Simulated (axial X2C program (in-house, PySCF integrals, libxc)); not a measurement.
**Levels of AtI⁻ by electron attachment to AtI (EOM-EA-CCSD)**

Computed with an in-house all-electron X2C program for linear molecules (integrals from PySCF): two-component X2C with atomic mean-field Coulomb and Gaunt terms, Gaussian nuclei, basis At dyall-acv3z, I dyall-acv3z with contracted cores.

R = 2.606 Å (0.920 times 2.833 Å, the PBE0 minimum at charge 0 for the lowest determinant).

Levels of AtI⁻ obtained by attaching an electron to AtI:

```
  Ω  binding energy (eV)  above lowest (cm⁻¹)                 attached spinor  one-particle weight
1/2                0.843                    0  37% At pσ, 27% I pσ, 10% At dσ                 0.95
1/2               -0.997                14840   55% At sσ, 30% I sσ, 7% At pσ                 0.98
1/2               -1.233                16747  55% At pσ, 18% At pπ, 16% I pσ                 0.99
1/2               -1.473                18683  65% At pπ, 18% At pσ, 11% I pπ                 0.99
3/2               -1.478                18725             83% At pπ, 14% I pπ                 0.99
1/2               -1.852                21735   70% I pσ, 13% At pσ, 9% At dσ                 0.98
```

(1) What is the splitting of the first π pair in the table, and is it regular or inverted?

Negative binding energies belong to unbound states, resonances or levels that the basis set holds; within some tenths of an eV of zero the sign is not settled.

This point took 22 s on 1 thread of Arm Neoverse V2 (shared host).

Reference electrons by ω block (each with its −ω partner): 1/2: 40, 3/2: 21, 5/2: 7, 7/2: 1. 14 electrons of AtI correlated (inner shells frozen), 92 natural virtual spinors (a truncated set); levels can be off by some tenths of an eV. Roots sought by Ω: (1/2: 5, 3/2: 4, 5/2: 2, 7/2: 1); the list ends where they run out and leaves out roots under 60 % one-particle weight. The solver can skip a root, and states that need a further excitation, which the method places far too high, are missing though they may lie low or lowest. T1 of the reference 0.009 (Lee–Taylor). Number of frozen shells: At 5 s, 4 p, 3 d, 1 f; I 4 s, 3 p, 2 d.

## Answers

(1) E(3/2) − E(1/2) = 18725 − 18683 = 42 cm⁻¹ at EOM-EA-CCSD: regular, Ω = 1/2 lower. Splittings at this level can be off by ten to twenty per cent.
